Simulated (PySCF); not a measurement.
Shapes and spin states of NoH₂

These are results of PBE0 in PySCF with No Stuttgart RSC 1997 with ECP60, H def2-TZVP; scalar-relativistic core potentials, no spin–orbit coupling; density-fitted integrals, not measurements.

Relaxations began from a few typed shapes and spin states; open shells are unrestricted. The search is not exhaustive: other isomers or separated fragments can lie lower, and high-lying points may rest on an excited occupation.

| spin | group | bonds | angles | imaginary modes (cm⁻¹) | ΔE (kJ/mol) | ΔE with ZPE (kJ/mol) |
| --- | --- | --- | --- | --- | --- | --- |
| singlet | C2v | No–H 2.030 Å (×2) | H–No–H 111.7° | none | 0.0 | 0.0 |
| singlet | D∞h | No–H 2.145 Å (×2) | H–No–H 180.0° | 445i, 445i | 45.6 | – |
| triplet | C2v | H–H 0.911 Å, No–H 2.180 Å (×2) | H–H–No 77.9° (×2), H–No–H 24.1° | none | 122.9 | 127.9 |
| triplet | D∞h | No–H 2.051 Å (×2) | H–No–H 180.0° | none | 185.4 | 183.1 |

The lowest minimum found is the singlet C2v: No–H 2.030 Å (×2); H–No–H 111.7°.

Starts that fell apart ended at -116 kJ/mol on the same scale (coarser grid).

Formally No is in oxidation state +2, with 14 electrons left for the f, d and s shells; the Mulliken f population is 13.97.

For the lowest minimum: with an element this heavy the missing spin–orbit coupling can shift these numbers.

Timing: 5 timed runs behind this (inputs of 3 atoms) took 26 to 64 s of wall time each (median 43 s), on 2 to 4 threads of Intel Xeon 6975P-C (Granite Rapids), where recorded. Some hosts were shared with other jobs, which can slow a run.
